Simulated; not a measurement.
Total energies of CH$_{5}$FOSeSi, SMILES `OC(F)([SiH3])[SeH]`.

```xyz
10

O    -1.761    0.385    0.370
C    -0.418    0.569    0.133
F     0.109    1.415    1.096
Si    0.622   -1.037    0.099
Se   -0.368    1.465   -1.622
H    -1.872   -0.166    1.153
H     2.037   -0.696   -0.180
H     0.069   -1.938   -0.938
H     0.500   -1.678    1.439
H     1.082    1.682   -1.551
```

Total charge 0; spin multiplicity 1. Correlated methods include outer-core shells of Se, which these sets cover unevenly. Scalar relativity is left out up to krypton. Geometry: relaxed with PBE0-D4/def2-TZVP. It is one conformer, not always the lowest. Basis def2-TZVPP, the Gaussian-basis code of the program.

RPA on PBE orbitals: Hartree–Fock energy of these orbitals -2903.85353 Eh, correlation -1.67814 Eh (frozen core).

| functional | energy without D4 (Eh) | D4 term (kJ/mol) |
| --- | --- | --- |
| PBE | -2906.57024 | -24.2 |
| revPBE | -2906.97573 | -70.9 |
| BLYP | -2907.29801 | -53.4 |
| B97M-V | -2906.73320 | – |
| PBE0 | -2906.67687 | -20.5 |
| B3LYP | -2907.36550 | -39.5 |
| r2SCANh | -2907.15086 | -6.1 |
| r2SCAN0 | -2907.12558 | -6.8 |
| BHLYP | -2907.19024 | -31.3 |
| CAM-B3LYP | -2907.36851 | -20.9 |
| LC-ωPBE | -2906.76520 | – |
| ωB97X-V | -2906.97144 | – |
| ωB97M-V | -2907.08190 | – |
| PBE-QIDH | -2906.24614 | – |

Give the same for LDA (SPW92), r2SCAN, HSE06 (plane-wave form), B2PLYP. (Estimate.)

Computed: 
```
             functional  energy without D4 (Eh)  D4 term (kJ/mol)
            LDA (SPW92)             -2901.18114                 –
                 r2SCAN             -2907.16887              -5.7
HSE06 (plane-wave form)             -2906.66372             -19.2
                 B2PLYP             -2906.66765                 –
```

B3LYP takes the VWN-RPA correlation (the form of Gaussian; ORCA's B3LYP/G). HSE06 is the plane-wave form, built on full-range PBE exchange. The double hybrids freeze the cores in their second-order part.

LC-ωPBE has ω = 0.4 bohr⁻¹.

Wall times of runs on this molecule (10 atoms): LC-wPBE/def2-TZVPP single point, 3.2 s; PBE0-D4/def2-TZVPP single point, 3.8 s; B97M-V/def2-TZVPP single point, 7.5 s; wB97M-V/def2-TZVPP single point, 10 s; PBE0-D4/def2-TZVP relaxation, 42 s; PBE0-D4/def2-TZVP vibrational analysis, 2.7 min. They ran on 4 threads of virtual AMD Turin. The hosts were shared, and the program was a development build.
